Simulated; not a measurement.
Valence configurations of neutral meitnerium (all share [Rn]). All-electron calculation, Dirac Kohn-Sham, PBE, spin-unpolarised, spherical densities, finite nucleus; open shells fill j = l - 1/2 first; Fermi nuclear charge, rms radius 6.02 fm (estimated from 0.836 A^(1/3) + 0.57 fm). Program: a radial shooting solver on a logarithmic mesh with Libxc functionals. Energies are relative to 5f14 6d7 7s2; eigenvalues in eV.

[
 {"valence": "5f14 6d7 7s2", "E (eV)": "0.000", "e(5f5/2)": "-51.483", "e(5f7/2)": "-46.572", "e(6d3/2)": "-7.046", "e(6d5/2)": "-4.873", "e(7p1/2)": "-"},
 {"valence": "5f14 6d7 7s1.5 7p0.5", "E (eV)": "2.798", "e(5f5/2)": "-52.124", "e(5f7/2)": "-47.213", "e(6d3/2)": "-7.610", "e(6d5/2)": "-5.410", "e(7p1/2)": "-2.779"},
 {"valence": "5f14 6d6 7s2 7p1", "E (eV)": "2.892", "e(5f5/2)": "-54.167", "e(5f7/2)": "-49.254", "e(6d3/2)": "-9.019", "e(6d5/2)": "-6.700", "e(7p1/2)": "-3.336"},
 {"valence": "5f14 6d8 7s1", "E (eV)": "3.259", "e(5f5/2)": "-50.220", "e(5f7/2)": "-45.311", "e(6d3/2)": "-6.268", "e(6d5/2)": "-4.183", "e(7p1/2)": "-"},
 {"valence": "5f14 6d7 7s1 7p1", "E (eV)": "5.646", "e(5f5/2)": "-52.734", "e(5f7/2)": "-47.823", "e(6d3/2)": "-8.141", "e(6d5/2)": "-5.915", "e(7p1/2)": "-3.085"},
 {"valence": "5f14 6d6 7s1 7p2", "E (eV)": "8.931", "e(5f5/2)": "-55.337", "e(5f7/2)": "-50.423", "e(6d3/2)": "-10.007", "e(6d5/2)": "-7.640", "e(7p1/2)": "-3.892"},
 {"valence": "5f13 6d6 7s2 7p2", "E (eV)": "52.785", "e(5f5/2)": "-63.240", "e(5f7/2)": "-58.186", "e(6d3/2)": "-12.287", "e(6d5/2)": "-9.577", "e(7p1/2)": "-4.270"},
 {"valence": "5f12 6d10 7s1", "E (eV)": "95.665", "e(5f5/2)": "-62.122", "e(5f7/2)": "-56.939", "e(6d3/2)": "-8.196", "e(6d5/2)": "-5.630", "e(7p1/2)": "-"},
 {"valence": "5f12 6d7 7s2 7p2", "E (eV)": "103.97", "e(5f5/2)": "-69.601", "e(5f7/2)": "-64.409", "e(6d3/2)": "-13.598", "e(6d5/2)": "-10.644", "e(7p1/2)": "-4.355"},
 {"valence": "5f11 6d10 7s1 7p1", "E (eV)": "154.33", "e(5f5/2)": "-71.157", "e(5f7/2)": "-65.835", "e(6d3/2)": "-11.500", "e(6d5/2)": "-8.553", "e(7p1/2)": "-3.184"}
]

A standard periodic table (an extrapolation for this element) lists [Rn] 5f14 6d7 7s2 as the ground configuration; this level of theory agrees among the configurations tried. The energies are those of spherical spin-averaged densities, not of single terms.

Timing: 10 timed runs behind this took 0.16 to 0.18 s of wall time each (median 0.17 s), on one thread (processor not recorded).
